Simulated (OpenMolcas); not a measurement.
Results of a calculation; reference values are marked as such.
Pa3+: input and output

Pa3+ with 8 ligands (fluoride) in cubic eightfold coordination (Oh) at 2.48 Å. A charge of +0.625 e stands 2.6 Å behind each ligand. Ligand basis ANO-RCC-VDZP. With inversion symmetry the input lists one of each pair of outer charges.

Input:

```
&GATEWAY
Coord
9

Pa 0.0 0.0 0.0
F 1.431829 1.431829 1.431829
F 1.431829 1.431829 -1.431829
F 1.431829 -1.431829 1.431829
F 1.431829 -1.431829 -1.431829
F -1.431829 1.431829 1.431829
F -1.431829 1.431829 -1.431829
F -1.431829 -1.431829 1.431829
F -1.431829 -1.431829 -1.431829
Basis=Pa.ANO-RCC-VDZP,F.ANO-RCC-VDZP
Group=XYZ
NoMove
AngMom=0.0 0.0 0.0
AMFI
RICD
XField
4 Angstrom 0
2.932940 2.932940 2.932940 0.625000
2.932940 2.932940 -2.932940 0.625000
2.932940 -2.932940 2.932940 0.625000
2.932940 -2.932940 -2.932940 0.625000
&SEWARD
&RASSCF
FileOrb=start.orb
Symmetry=1
Spin=3
nActEl=2 0 0
Inactive=41 42
Ras2=0 7
CIRoot=21 21 1
SDav=21
CIMx=300
Iter=150 100
PrWF=0.3
OrbListing=Nothing
MaxOrb=0
LevShft=1.0
>>> COPY $Project.JobIph JOB001
&RASSCF
FileOrb=start.orb
Symmetry=1
Spin=1
nActEl=2 0 0
Inactive=41 42
Ras2=0 7
CIRoot=28 28 1
SDav=28
CIMx=300
Iter=150 100
PrWF=0.3
OrbListing=Nothing
MaxOrb=0
CIOnly
LevShft=1.0
>>> COPY $Project.JobIph JOB002
&RASSI
NrOfJobIphs=2 21 28
1 2 3 4 5 6 7 8 9 10 11 12 13 14 15 16 17 18 19 20 21
1 2 3 4 5 6 7 8 9 10 11 12 13 14 15 16 17 18 19 20 21 22 23 24 25 26 27
28
IphNames
JOB001
JOB002
EJob
SpinOrbit
DIPRint=1.0
SOCoupling=1000.0
Subsets=2
Property=9
'ANGMOM' 1 'ANGMOM' 2 'ANGMOM' 3 'MLTPL  1' 1 'MLTPL  1' 2 'MLTPL  1' 3
'AMFI' 1 'AMFI' 2 'AMFI' 3
SOProperty=3
'ANGMOM' 1 'ANGMOM' 2 'ANGMOM' 3
```

Launched by
```bash
OMP_NUM_THREADS=1 MOLCAS_MEM=2457 MOLCAS_PROJECT=a pymolcas a.inp > a.log  # once for each step of the input, in one work folder
```

A driver script runs the steps one by one and writes start.orb anew before each from the orbitals found so far, so a CI-only block uses the converged orbitals of the first block.

Output, cut to the results:

```
--- SEWARD ---
Basis set label: PA.ANO-RCC...8S7P5D3F1G.

      Electronic valence basis set:
      ------------------
      Associated Effective Charge  91.000000 au
      Associated Actual Charge     91.000000 au
      Nuclear Model: Point charge

      Shell  nPrim  nBasis  Cartesian Spherical Contaminant
         s      27       8        X
         p      24       7        X
         d      18       5                 X
         f      14       3                 X
         g       6       1                 X
                  Relativistic Douglas-Kroll-Hess integrals:
                    - DKH order of Hamiltonian: 2
                    - DKH order of Properties : 0
                  Atomic mean-field integrals
--- RASSCF ---
Wave function specifications:
      -----------------------------

      Number of closed shell electrons         166
      Number of electrons in active shells       2
      Max number of holes in RAS1 space          0
      Max nr of electrons in RAS3 space          0
      Number of inactive orbitals               83
      Number of active orbitals                  7
      Number of secondary orbitals             106
      Spin quantum number                      1.0
      State symmetry                             1
Orbital specifications:
      -----------------------

      Symmetry species                           1   2
                                                ag  au
      Frozen orbitals                            0   0
      Inactive orbitals                         41  42
      Active orbitals                            0   7
      RAS1 orbitals                              0   0
      RAS2 orbitals                              0   7
      RAS3 orbitals                              0   0
      Secondary orbitals                        57  49
      Deleted orbitals                           0   0
      Number of basis functions                 98  98
      Number of CSFs                            21
      Number of root(s) required                21
      Iter CI   SX   CI       RASSCF       Energy    max ROT     max BLB   max BLB  Level Ln srch  Step   QN
          iter iter root      energy       change     param      element    value   shift minimum  type update
 Nr of preliminary CI iterations:   1
      Total energies have been shifted. Add               -27000.00 au
        1   1   10    0  -975.13926386    0.00E+00   5.73E-02   36  83 2 -3.46E-01*  0.81   0.00    SX    NO
        2   1   10    0  -976.10557056   -9.66E-01* -1.42E-02   26  66 1 -6.40E-02*  0.87   0.00    SX    NO
        3   1   10    0  -976.17672497   -7.12E-02* -7.28E-03   39  90 2  4.21E-02*  0.89   0.00    SX    NO
        4   1    9    0  -976.18841325   -1.17E-02* -4.94E-03   24  63 2  1.39E-02*  0.90   0.00    SX    NO
        5   1    9    0  -976.19206681   -3.65E-03* -6.53E-03   36  51 1 -6.24E-03*  0.90   2.42    LS   YES
        6   1    9    0  -976.19397527   -1.91E-03* -2.30E-03   39  90 2 -4.70E-03*  0.91   1.07    QN   YES
        7   1    9    0  -976.19422082   -2.46E-04* -2.17E-03   39  90 2 -2.98E-03*  0.91   1.96    LS   YES
        8   1    8    0  -976.19429820   -7.74E-05*  6.32E-04   21  61 2 -1.80E-03*  0.90   1.02    QN   YES
        9   1    8    0  -976.19433267   -3.45E-05* -7.08E-04   21  61 2 -5.33E-04*  0.90   1.46    QN   YES
       10   1    7    0  -976.19434217   -9.51E-06* -3.38E-04   39  90 2  4.63E-04*  0.90   1.27    QN   YES
       11   1    7    0  -976.19434351   -1.34E-06* -1.02E-04   21  61 2  1.31E-04*  0.90   1.27    QN   YES
       12   1    6    0  -976.19434367   -1.55E-07* -2.33E-05   21  61 2  5.02E-05   0.90   1.28    QN   YES
       13   1    5    0  -976.19434368   -1.58E-08* -3.50E-05   39  90 2 -1.84E-05   0.90   2.50    LS   YES
       14   1    5    0  -976.19434367    1.71E-08* -2.05E-05   21  61 2 -4.90E-05   0.90   0.16    LS   YES
       15   1    5    0  -976.19434368   -1.73E-08* -4.60E-06   23  63 1 -2.17E-05   0.90   1.14    QN   YES
       16   1    5    0  -976.19434368    5.53E-10  -3.07E-06   23  63 1 -4.66E-06   0.90   0.24    QN   YES
      Convergence after 16 iterations
       17   1    5    0  -976.19434368   -1.82E-10  -3.07E-06   22  46 2  2.35E-06   0.90   0.24    QN   YES
      Natural orbitals and occupation numbers for root  1
      sym 2:   0.017586   0.000000   0.398367   0.017586   0.584047   0.398367   0.584047
      Natural orbitals and occupation numbers for root  2
...
--- RASSI ---
SPIN-FREE ENERGIES:
  (Shifted by EMIN (a.u.) =     -27976.2177845602)

 SF State       Relative EMIN(au)   Rel lowest level(eV)    D:o, cm**(-1)

     1             0.0000000000        0.0000000000              0.0000
     2             0.0000000000        0.0000000000              0.0000
     3             0.0000000000        0.0000000000              0.0000
     4             0.0000935688        0.0025461362             20.5360
     5             0.0000935688        0.0025461362             20.5360
     6             0.0053092753        0.1444727403           1165.2512
     7             0.0053092753        0.1444727403           1165.2512
     8             0.0053092753        0.1444727403           1165.2512
     9             0.0081835404        0.2226854794           1796.0795
    10             0.0081835404        0.2226854794           1796.0795
    11             0.0081835404        0.2226854794           1796.0795
    12             0.0158624731        0.4316398816           3481.4104
    22             0.0211924795        0.5766767445           4651.2116
    23             0.0211924795        0.5766767445           4651.2116
    24             0.0247683898        0.6739822203           5436.0332
    25             0.0247683898        0.6739822203           5436.0332
    26             0.0247683898        0.6739822203           5436.0332
    13             0.0263594714        0.7172777575           5785.2353
    14             0.0263594714        0.7172777575           5785.2353
    15             0.0263594714        0.7172777575           5785.2353
    27             0.0265918050        0.7235998777           5836.2266
    28             0.0265918050        0.7235998777           5836.2266
    29             0.0265918050        0.7235998777           5836.2266
    16             0.0280586749        0.7635154411           6158.1673
    17             0.0280586749        0.7635154411           6158.1673
...
```

Spin-orbit levels above the lowest (labels of O, the rotations of Oh):

```json
{"E (cm-1)": "0.0", "Degeneracy": "3", "Label": "T2", "2S+1": "3", "J": "4.02", "|mJ| (%)": "3 (58)"}
{"E (cm-1)": "1063", "Degeneracy": "2", "Label": "E", "2S+1": "3 (89 %)", "J": "3.97", "|mJ| (%)": "2 (50)"}
{"E (cm-1)": "1096", "Degeneracy": "3", "Label": "T1", "2S+1": "3", "J": "4.05", "|mJ| (%)": "1 (55)"}
{"E (cm-1)": "1131", "Degeneracy": "1", "Label": "A1", "2S+1": "3", "J": "4.03", "|mJ| (%)": "0 (58)"}
{"E (cm-1)": "4884", "Degeneracy": "2", "Label": "E", "2S+1": "3", "J": "4.69", "|mJ| (%)": "2 (50)"}
{"E (cm-1)": "5059", "Degeneracy": "3", "Label": "T1", "2S+1": "3", "J": "4.94", "|mJ| (%)": "3 (49)"}
{"E (cm-1)": "5073", "Degeneracy": "3", "Label": "T2", "2S+1": "3", "J": "3.68", "|mJ| (%)": "1 (49)"}
{"E (cm-1)": "5824", "Degeneracy": "3", "Label": "T1", "2S+1": "3", "J": "4.99", "|mJ| (%)": "5 (33)"}
{"E (cm-1)": "6663", "Degeneracy": "3", "Label": "T2", "2S+1": "3", "J": "4.05", "|mJ| (%)": "1 (40)"}
{"E (cm-1)": "6814", "Degeneracy": "2", "Label": "E", "2S+1": "3 (88 %)", "J": "2.69", "|mJ| (%)": "2 (50)"}
{"E (cm-1)": "8637", "Degeneracy": "3", "Label": "T2", "2S+1": "3 (71 %)", "J": "4.40", "|mJ| (%)": "3 (47)"}
{"E (cm-1)": "8693", "Degeneracy": "1", "Label": "A2", "2S+1": "3", "J": "3.94", "|mJ| (%)": "2 (92)"}
{"E (cm-1)": "8852", "Degeneracy": "3", "Label": "T1", "2S+1": "3 (80 %)", "J": "5.01", "|mJ| (%)": "1 (32)"}
{"E (cm-1)": "8956", "Degeneracy": "2", "Label": "E", "2S+1": "3 (64 %)", "J": "4.54", "|mJ| (%)": "2 (42)"}
{"E (cm-1)": "8989", "Degeneracy": "3", "Label": "T2", "2S+1": "3", "J": "4.76", "|mJ| (%)": "1 (36)"}
{"E (cm-1)": "9061", "Degeneracy": "1", "Label": "A1", "2S+1": "3", "J": "5.67", "|mJ| (%)": "4 (78)"}
{"E (cm-1)": "10091", "Degeneracy": "3", "Label": "T2", "2S+1": "3", "J": "4.80", "|mJ| (%)": "2 (33)"}
{"E (cm-1)": "10358", "Degeneracy": "3", "Label": "T1", "2S+1": "3 (64 %)", "J": "4.85", "|mJ| (%)": "1 (40)"}
{"E (cm-1)": "10411", "Degeneracy": "1", "Label": "A1", "2S+1": "3 (61 %)", "J": "4.46", "|mJ| (%)": "4 (51)"}
{"E (cm-1)": "10533", "Degeneracy": "3", "Label": "T1", "2S+1": "3", "J": "3.54", "|mJ| (%)": "3 (39)"}
```

Without dynamic correlation the ligand-field splitting of an f shell can come out too small, at times by half. No measured value stands beside these numbers; the geometry was imposed, not optimised, and the real ion may take another.

The RASSCF and RASSI steps took 70 s on 1 thread of Intel(R) Xeon(R) Platinum 8488C (Sapphire Rapids), with other jobs on the host; the integral step is not counted.
